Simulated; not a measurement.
Nudged elastic band run: GeH5NTe

input.yaml

```yaml
crystal:
  periodic: [false, false, false]
  atoms:
    - { symbol: "N", position_ang: [-1.057413, 0.359948, -0.746179] }
    - { symbol: Ge, position_ang: [0.506459, 0.443355, 0.248194] }
    - { symbol: Te, position_ang: [1.35068, -1.974556, 0.564688] }
    - { symbol: H, position_ang: [-1.508307, 1.277083, -0.859282] }
    - { symbol: H, position_ang: [-0.913045, -0.04394, -1.679308] }
    - { symbol: H, position_ang: [0.117996, 1.121127, 1.588713] }
    - { symbol: H, position_ang: [1.726919, 1.18341, -0.392068] }
    - { symbol: H, position_ang: [-0.131188, -2.423626, 1.219442] }
basis:
  gaussian: { orbitals: def2-SVP }
hamiltonian:
  xc: pbe
  dispersion: d4
neb:
  order_check: false
  images: 7
  f_tol: 0.05
  max_iterations: 60
  final_atoms:
    - { symbol: "N", position_ang: [-1.17234733, 0.58843403, -0.84083783] }
    - { symbol: Ge, position_ang: [0.2346777, 0.33046963, 0.3378345] }
    - { symbol: Te, position_ang: [0.06705292, -2.16449925, 0.99680093] }
    - { symbol: H, position_ang: [-1.35091417, 1.578585, -1.04940802] }
    - { symbol: H, position_ang: [-1.05791057, 0.08414936, -1.72767888] }
    - { symbol: H, position_ang: [-0.05169378, 1.28602909, 1.5270109] }
    - { symbol: H, position_ang: [1.68456775, 0.56301692, -0.19872805] }
    - { symbol: H, position_ang: [1.73866848, -2.32338378, 0.89920645] }
  initial_path:
    images:
      - { positions_ang: [[-1.057413, 0.359948, -0.746179], [0.506459, 0.443355, 0.248194], [1.35068, -1.974556, 0.564688], [-1.508307, 1.277083, -0.859282], [-0.913045, -0.04394, -1.679308], [0.117996, 1.121127, 1.588713], [1.726919, 1.18341, -0.392068], [-0.131188, -2.423626, 1.219442]] }
      - { positions_ang: [[-1.06557309, 0.34017487, -0.69595506], [0.49859704, 0.45301241, 0.27401089], [1.32244468, -1.94012728, 0.69259793], [-1.45925304, 1.27960338, -0.871882], [-0.92073761, -0.09879407, -1.61663384], [0.15822438, 1.19034581, 1.59010515], [1.68707823, 1.1683573, -0.43869307], [-0.12867959, -2.44977142, 1.01065]] }
      - { positions_ang: [[-1.07373319, 0.32040174, -0.64573113], [0.49073509, 0.46266983, 0.29982779], [1.29420936, -1.90569856, 0.82050785], [-1.41019908, 1.28212376, -0.88448199], [-0.92843021, -0.15364814, -1.55395967], [0.19845275, 1.25956463, 1.59149731], [1.64723746, 1.15330459, -0.48531814], [-0.12617118, -2.47591685, 0.80185799]] }
      - { positions_ang: [[-1.08189328, 0.30062861, -0.59550719], [0.48287313, 0.47232724, 0.32564468], [1.26597404, -1.87126984, 0.94841778], [-1.36114512, 1.28464414, -0.89708199], [-0.93612282, -0.20850221, -1.49128551], [0.23868113, 1.32878344, 1.59288946], [1.60739669, 1.13825189, -0.53194321], [-0.12366277, -2.50206227, 0.59306599]] }
      - { positions_ang: [[-1.09005338, 0.28085548, -0.54528326], [0.47501117, 0.48198465, 0.35146157], [1.23773872, -1.83684112, 1.0763277], [-1.31209116, 1.28716452, -0.90968199], [-0.94381543, -0.26335628, -1.42861135], [0.27890951, 1.39800225, 1.59428162], [1.56755592, 1.12319919, -0.57856828], [-0.12115436, -2.5282077, 0.38427398]] }
      - { positions_ang: [[-1.11062686, 0.35775012, -0.6191719], [0.41492781, 0.4441059, 0.34805481], [0.94506727, -1.91875565, 1.05644601], [-1.32179691, 1.36001964, -0.9446135], [-0.97233921, -0.17647987, -1.50337823], [0.19625869, 1.37000896, 1.57746394], [1.59680888, 0.98315362, -0.48360822], [0.34380135, -2.47700172, 0.5130071]] }
      - { positions_ang: [[-1.13120035, 0.43464476, -0.69306054], [0.35484444, 0.40622714, 0.34464804], [0.65239582, -2.00067018, 1.03656432], [-1.33150266, 1.43287476, -0.979545], [-1.000863, -0.08960346, -1.57814511], [0.11360786, 1.34201567, 1.56064626], [1.62606184, 0.84310805, -0.38864816], [0.80875706, -2.42579574, 0.64174022]] }
      - { positions_ang: [[-1.15177384, 0.51153939, -0.76694919], [0.29476107, 0.36834839, 0.34124127], [0.35972437, -2.08258472, 1.01668262], [-1.34120841, 1.50572988, -1.01447651], [-1.02938679, -0.00272705, -1.652912], [0.03095704, 1.31402238, 1.54382858], [1.65531479, 0.70306248, -0.29368811], [1.27371277, -2.37458976, 0.77047333]] }
      - { positions_ang: [[-1.17234733, 0.58843403, -0.84083783], [0.2346777, 0.33046963, 0.3378345], [0.06705292, -2.16449925, 0.99680093], [-1.35091417, 1.578585, -1.04940802], [-1.05791057, 0.08414936, -1.72767888], [-0.05169378, 1.28602909, 1.5270109], [1.68456775, 0.56301692, -0.19872805], [1.73866848, -2.32338378, 0.89920645]] }
```

Command:

```bash
$ dft run input.yaml --threads 2 --pin off --max-ram 3072MiB --backend cpu --events-out ev --progress --plain --runs-dir out
```

Output, in part (warnings, iteration lines, the closing report on the highest movable image, with atoms numbered from 0):

```
NEB end point (image 0): max|allowed force component| = 8.625e-3 eV/Å (the criterion of neb.relax_end_points is 1.000e-2)
NEB end point (image 8): max|allowed force component| = 6.220e-3 eV/Å (the criterion of neb.relax_end_points is 1.000e-2)
NEB iter   1: max|band force component| = 2.754e2 eV/Å  barrier→ = 79.2468 eV  barrier← = 79.2356 eV  Δτ_max = 0.2000 Å  (245 SCF iters)
NEB iter   2: max|band force component| = 1.347e2 eV/Å  barrier→ = 41.1113 eV  barrier← = 41.1001 eV  Δτ_max = 0.1958 Å  (211 SCF iters)
NEB iter   3: max|band force component| = 8.229e1 eV/Å  barrier→ = 22.1403 eV  barrier← = 22.1291 eV  Δτ_max = 0.1912 Å  (207 SCF iters)
NEB iter   4: max|band force component| = 4.607e1 eV/Å  barrier→ = 10.2859 eV  barrier← = 10.2747 eV  Δτ_max = 0.1910 Å  (211 SCF iters)
NEB iter   5: max|band force component| = 2.147e1 eV/Å  barrier→ = 4.4298 eV  barrier← = 4.4186 eV  Δτ_max = 0.1979 Å  (215 SCF iters)
NEB iter   6: max|band force component| = 9.477e0 eV/Å  barrier→ = 1.7265 eV  barrier← = 1.7153 eV  Δτ_max = 0.1967 Å  (205 SCF iters)
NEB iter   7: max|band force component| = 4.156e0 eV/Å  barrier→ = 0.6371 eV  barrier← = 0.6259 eV  Δτ_max = 0.2000 Å  (210 SCF iters)
NEB iter   8: max|band force component| = 1.888e0 eV/Å  barrier→ = 0.2915 eV  barrier← = 0.2803 eV  Δτ_max = 0.1936 Å  (200 SCF iters)
NEB iter   9: max|band force component| = 5.451e-1 eV/Å  barrier→ = 0.1473 eV  barrier← = 0.1362 eV  Δτ_max = 0.2000 Å  (195 SCF iters)
NEB iter  10: max|band force component| = 8.579e-1 eV/Å  barrier→ = 0.1725 eV  barrier← = 0.1613 eV  Δτ_max = 0.1021 Å  (199 SCF iters)
NEB iter  11: max|band force component| = 2.473e-1 eV/Å  barrier→ = 0.0928 eV  barrier← = 0.0816 eV  CI = image 3  Δτ_max = 0.1526 Å  (195 SCF iters)
NEB iter  12: max|band force component| = 2.582e-1 eV/Å  barrier→ = 0.0932 eV  barrier← = 0.0820 eV  CI = image 3  Δτ_max = 0.0759 Å  (196 SCF iters)
NEB iter  13: max|band force component| = 1.706e-1 eV/Å  barrier→ = 0.0930 eV  barrier← = 0.0818 eV  CI = image 3  Δτ_max = 0.0584 Å  (195 SCF iters)
NEB iter  14: max|band force component| = 6.474e-2 eV/Å  barrier→ = 0.0926 eV  barrier← = 0.0814 eV  CI = image 3  Δτ_max = 0.0763 Å  (187 SCF iters)
NEB iter  15: max|band force component| = 6.226e-2 eV/Å  barrier→ = 0.0923 eV  barrier← = 0.0811 eV  CI = image 3  Δτ_max = 0.0762 Å  (190 SCF iters)
NEB iter  16: max|band force component| = 3.006e-1 eV/Å  barrier→ = 0.0921 eV  barrier← = 0.0809 eV  CI = image 3  Δτ_max = 0.0380 Å  (189 SCF iters)
NEB iter  17: max|band force component| = 8.243e-2 eV/Å  barrier→ = 0.0921 eV  barrier← = 0.0809 eV  CI = image 3  Δτ_max = 0.0763 Å  (194 SCF iters)
NEB iter  18: max|band force component| = 6.152e-1 eV/Å  barrier→ = 0.0920 eV  barrier← = 0.0808 eV  CI = image 3  Δτ_max = 0.0380 Å  (197 SCF iters)
NEB iter  19: max|band force component| = 9.660e-2 eV/Å  barrier→ = 0.0916 eV  barrier← = 0.0804 eV  CI = image 3  Δτ_max = 0.0660 Å  (186 SCF iters)
NEB iter  20: max|band force component| = 2.517e-2 eV/Å  barrier→ = 0.0914 eV  barrier← = 0.0802 eV  CI = image 3  Δτ_max = 0.0000 Å  (387 SCF iters)
Total energy: -65364.44701546 eV, -2402.0991222046 hartree
Atom 0 at    -1.075097     0.302564    -0.623917 Å, force     0.005238    -0.000524     0.004310 eV/Å
Atom 1 at     0.523481     0.461752     0.300516 Å, force    -0.000443     0.001173    -0.000296 eV/Å
Atom 2 at     1.059242    -1.828371     1.414477 Å, force    -0.000158    -0.001591     0.001531 eV/Å
Atom 3 at    -1.632963     1.163273    -0.591242 Å, force    -0.003163    -0.002902    -0.003086 eV/Å
Atom 4 at    -0.958143     0.030412    -1.605998 Å, force    -0.000351     0.004569    -0.001958 eV/Å
Atom 5 at     0.306983     1.505592     1.428574 Å, force     0.001424     0.001069     0.000498 eV/Å
Atom 6 at     1.724387     0.888904    -0.600586 Å, force    -0.002774    -0.001805    -0.000758 eV/Å
Atom 7 at     0.144212    -2.581325     0.222376 Å, force     0.000227     0.000010    -0.000242 eV/Å
Dipole moment:    -0.119384     0.324390    -0.320274 e Å
```

The run converged. A vibrational analysis at the climbing image gives 2 clearly imaginary modes (136i, 60i cm⁻¹): a point of higher order, so a lower path passes nearby.

Final band (atoms are numbered from 1 in the order of the input):

| image | path coordinate (Å) | energy (eV) | dihedral H6–Ge2–Te3–H8 (°) |
| --- | --- | --- | --- |
| 0 | 0.00 | 0.000 | 61 |
| 1 | 0.57 | 0.020 | 86 |
| 2 | 1.14 | 0.068 | 114 |
| 3 | 1.71 | 0.091 | 142 |
| 4 | 2.24 | 0.078 | 165 |
| 5 | 2.77 | 0.055 | -177 |
| 6 | 3.30 | 0.031 | -154 |
| 7 | 3.83 | 0.017 | -130 |
| 8 | 4.36 | 0.011 | -108 |

Run time: 78 s on 2 threads of AMD EPYC 9R45 96-Core Processor (Zen 5), with other jobs on the host, peak memory 0.19 GiB.
